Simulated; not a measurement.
Program: an electronic-structure code.

The input (input.yaml):

```yaml
crystal:
  lattice:
    - [6.32, 0.0, 0.0]
    - [0.0, 6.32, 0.0]
    - [0.0, 0.0, 6.32]
  atoms:
    - { symbol: W, position: [0.00111136, -0.00247308, -0.00778883] }
    - { symbol: W, position: [0.49858918, -0.00906962, -0.00543696] }
    - { symbol: W, position: [-0.05080859, 0.44179862, -0.04847158] }
    - { symbol: W, position: [-0.00376188, 0.00533842, 0.49651641] }
    - { symbol: W, position: [0.25324989, 0.25391662, 0.2418411] }
    - { symbol: W, position: [0.50550589, 0.49337669, -0.0078456] }
    - { symbol: W, position: [0.53035162, 0.02266923, 0.51278964] }
    - { symbol: W, position: [0.74987429, 0.24213, 0.24455373] }
    - { symbol: W, position: [0.0051567, 0.49753137, 0.48160249] }
    - { symbol: W, position: [0.31289953, 0.80550305, 0.33419676] }
    - { symbol: W, position: [0.25421764, 0.2461139, 0.74146378] }
    - { symbol: W, position: [0.51288879, 0.48859592, 0.49643727] }
    - { symbol: W, position: [0.76163619, 0.7455856, 0.24183786] }
    - { symbol: W, position: [0.74435439, 0.23665625, 0.7351338] }
    - { symbol: W, position: [0.25513836, 0.74751167, 0.72921193] }
    - { symbol: W, position: [0.75366427, 0.74663453, 0.74129706] }
    - { symbol: Al, position: [0.16470708, 0.65639303, 0.08250663] }
basis:
  ecutwfc: 420.0
kpoints:
  mp_grid: { grid: [3, 3, 3] }
hamiltonian:
  xc: pbe
  pseudopotentials: { kind: paw, paw: { folder: soft_1 } }
scf:
  occupations: { method: gaussian, width: 0.15 }
  lower_state_search: "off"
  max_iter: 92
neb:
  images: 7
  f_tol: 0.05
  initial_path: linear
  max_iterations: 8
  optimiser: fire
  final_atoms:
    - { symbol: W, position: [0.00849025, -0.0114565, -0.00432055] }
    - { symbol: W, position: [0.50908495, -0.00351337, -0.00335228] }
    - { symbol: W, position: [-0.08319628, 0.43726143, 0.05563636] }
    - { symbol: W, position: [0.00565922, 0.00035193, 0.4920984] }
    - { symbol: W, position: [0.25566188, 0.25152511, 0.24103161] }
    - { symbol: W, position: [0.52067497, 0.49507476, -0.00250368] }
    - { symbol: W, position: [0.51531945, 0.00626994, 0.48626794] }
    - { symbol: W, position: [0.73759299, 0.22014494, 0.27238922] }
    - { symbol: W, position: [0.00857399, 0.49697978, 0.5039789] }
    - { symbol: W, position: [0.2581348, 0.74891838, 0.24740492] }
    - { symbol: W, position: [0.2582217, 0.24492061, 0.74355624] }
    - { symbol: W, position: [0.50891592, 0.49602188, 0.49616711] }
    - { symbol: W, position: [0.75379828, 0.75387199, 0.2551898] }
    - { symbol: W, position: [0.75392973, 0.23751593, 0.73873336] }
    - { symbol: W, position: [0.29944936, 0.80147054, 0.69139927] }
    - { symbol: W, position: [0.76858357, 0.74514181, 0.74748572] }
    - { symbol: Al, position: [0.16702815, 0.58656681, -0.09455833] }
  order_check: true
  spring: -5.0
```

Run as:

```bash
$ dft run input.yaml --threads 4 --pin off --max-ram 10240MiB --backend cpu --events-out ev --progress --plain --runs-dir out
```

**Question.** What happens when this is run?

**Answer.** The program refused the input.

```
Error: invalid value for `neb.spring`: must be finite and > 0; got -5 eV/Å²
```

Time and hardware: the PBE path search behind this (17 atoms in its input) lasted 0.03 s of wall time on 4 threads of Arm Neoverse V2. The host was shared, and the program was a development build.
